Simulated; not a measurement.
Reactions of C2H9NSi2, SMILES `N=CC[SiH2][SiH3]`.

Program: an electronic-structure code. Geometries: PBE0-D4/def2-TZVP. ΔE: electronic, gas phase. CBS: MP2 limit from def2 TZ/QZ plus the TZ coupled-cluster correction, frozen cores. This one scheme is used for every species. def2 core potentials past Kr. For Ge, I, Se, Te outer-core shells are correlated without core-valence functions, which leaves a few kJ/mol of doubt a bond. Scalar relativity is left out up to krypton. Each species was taken in one conformer, which may not be the lowest. Close contacts that the SMILES don't draw, and that count in the energies: O···B 1.68 Å in `BCO`.

| reaction | HF/CBS(def2) (kcal/mol) | CCSD/CBS(def2) (kcal/mol) | MP2/CBS(def2) (kcal/mol) | CCSD(T)/CBS(def2) (kcal/mol) |
| --- | --- | --- | --- | --- |
| `N=CC[SiH2][SiH3]` + `BCO` → `BCO[SiH3]` + `N=CC[SiH3]` | -34.3 | -21.9 | -20.8 | -19.8 |
| `N=CC[SiH2][SiH3]` + H₂S → `N=CCS` + `[SiH3][SiH3]` | 8.8 | 11.3 | 11.9 | 11.5 |
| `N=CC[SiH2][SiH3]` + H₂Te → `[SiH3][SiH2]C[TeH]` + `C=N` | 5.2 | 1.5 | -0.2 | 1.0 |
| `N=CC[SiH2][SiH3]` + HI → `[SiH3][SiH2]I` + `CC=N` | -25.4 | -23.2 | -24.4 | -22.7 |
| `N=CC[SiH2][SiH3]` + `[SH][GeH3]` → `[SiH3][S][GeH3]` + `N=CC[SiH3]` | -16.7 | -14.9 | -17.3 | -14.8 |
| `N=CC[SiH2][SiH3]` + `B[SeH]` → `B[Se][SiH2][SiH3]` + `CC=N` | -16.2 | -15.6 | -16.5 | -15.5 |
| `N=CC[SiH2][SiH3]` + `BN[SiH2]Cl` → `BN([SiH2][SiH3])[SiH2]Cl` + `CC=N` | -11.2 | -10.6 | -10.8 | -10.5 |
| `N=CC[SiH2][SiH3]` + `O=C(O)O[SiH3]` → `O=C(O)O[SiH2][SiH3]` + `N=CC[SiH3]` | 0.5 | 0.6 | 0.9 | 0.6 |
| `N=CC[SiH2][SiH3]` + `O[SiH2]S` → `[SiH3]O[SiH2]S` + `N=CC[SiH3]` | -32.0 | -25.2 | -25.8 | -24.2 |
| `N=CC[SiH2][SiH3]` + `BN[SiH2]Cl` → `BN([SiH3])[SiH2]Cl` + `N=CC[SiH3]` | -12.5 | -9.7 | -11.4 | -9.5 |

Largest T1 diagnostic: 0.015, for `O=C(O)O[SiH2][SiH3]`.

Wall-clock times of runs on species here (2 to 15 atoms): PBE0-D4/def2-TZVP relaxation (24 runs), 0.6 to 78 s each on 2 to 4 threads, plus one NVIDIA H100 GPU for 2 of the runs; PBE0-D4/def2-TZVP vibrational analysis (20 runs), 1.5 s to 2.8 min each on 2 to 4 threads. They ran on various AMD EPYC, Arm Neoverse and Intel Xeon processors (where recorded). Some hosts and some GPUs were shared, and the program was a development build.
